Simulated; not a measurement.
The numbers below are computed, except where a source is named.
Db II, 104 electrons, occupied as [Rn] 5f14 6d1 7s2 7d1 (not the ground configuration). Level of theory: scalar-relativistic Kohn-Sham, PBE, spin-unpolarised, spherical densities, point nucleus (a radial shooting solver on a logarithmic mesh with Libxc functionals).

Normalised radial functions P(r) = r R(r), r in bohr:

```
   r/bohr * 5d (the largest magnitude, 1.43, reaches the edge; | marks zero)
   0.0026                             *
 0.003667                             *
 0.005132                             *
 0.007239                             *
  0.01013                             *
  0.01418                             |*
  0.01999                             | *
  0.02798                             |   *
  0.03947                             |      *
  0.05523                             |         *
   0.0779                             |          *
    0.109                             |     *
   0.1538                       *     |
   0.2152             *               |
   0.3011                     *       |
   0.4247                             |             *
   0.5944                             |                          *
   0.8384                             |                    *
    1.173                             |       *
    1.655                             | *
    2.316                             *
    3.267                             *
    4.571                             *
    6.396                             *
    9.023                             *
    12.63                             *
    17.81                             *
```

5d: eigenvalue -196.03 eV, 2 radial nodes at r = 0.131, 0.346 bohr, <r> = 0.675 bohr, 90 % of the charge inside 0.977 bohr.

Run time: the calculation behind this took 0.31 s (wall time) on one thread (processor not recorded).
